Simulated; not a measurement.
`COB(F)F` + H₂O → `OB(F)F` + CH₃OH at 298.15 K and 1 bar (formal hydrolysis of a B–O bond).

Isolated molecules relaxed with PBE0-D4/def2-TZVP; ΔE leaves out vibrations. CCSD(T)/CBS adds triple-zeta CCSD(T) − MP2 to the extrapolated MP2 energy (def2 sets, frozen cores). This one scheme is used for every species. Each species was taken in one conformer, which may not be the lowest.

| species | CCSD(T)/CBS energy (Eh) | H − E (kJ/mol) | S (J/(mol·K)) |
| --- | --- | --- | --- |
| `COB(F)F` | -339.57759 | 155.9 | 316.6 |
| H₂O | -76.37941 | 66.4 | 188.7 |
| `OB(F)F` | -300.33752 | 77.6 | 272.4 |
| CH₃OH | -115.61712 | 146.3 | 238.2 |

H − E and S are ideal-gas, rigid-rotor, harmonic terms from PBE0-D4/def2-TZVP, for one conformer and one mirror image of each species. 1 Eh = 2625.50 kJ/mol, R = 8.31446 J/(mol·K).

**Question.** By hand: ΔE, ΔH, ΔS and ΔG.

**Answer.** ΔE = (-300.33752) + (-115.61712) − (-339.57759) − (-76.37941) = 0.00236 Eh = 6.2 kJ/mol. Δ(H − E) = 77.6 + 146.3 − 155.9 − 66.4 = 1.6, so ΔH = 7.8 kJ/mol. ΔS = 272.4 + 238.2 − 316.6 − 188.7 = 5.3 J/(mol·K). ΔG = 7.8 − 298.15 × (5.3)/1000 = 6.2 kJ/mol.

**Question.** By hand: the equilibrium constant, and the temperature at which ΔG would vanish if ΔH and ΔS stayed fixed.

**Answer.** log₁₀ K = −ΔG/(RT ln 10) = -1.1. ΔG = 0 at ΔH/ΔS = 1472 K, though so small a ΔH makes that figure unsure.

The number of gas molecules stays the same, so ΔS is small and ΔH decides. A doubt of 5 kJ/mol in ΔE shifts log₁₀ K by 0.9 here. Other conformers and mirror images would add mixing entropy, several J/(mol·K) or more a flexible species. Modes under 60 cm⁻¹, often nearly free rotors, make the harmonic entropy too high. These are equilibria of isolated gas molecules and say nothing of rates. Largest T1 diagnostic: 0.012 (customary marks: 0.02 for closed shells, 0.045 for open ones).

Wall-clock times of runs on species here (3 to 8 atoms): PBE0-D4/def2-TZVP relaxation (4 runs), 0.8 to 45 s each; PBE0-D4/def2-TZVP vibrational analysis (4 runs), 0.8 s to 1.9 min each. They ran on 2 to 4 threads of Intel Xeon Platinum 8259CL (where recorded). Some hosts were shared, so the times are rough. The program was a development build.
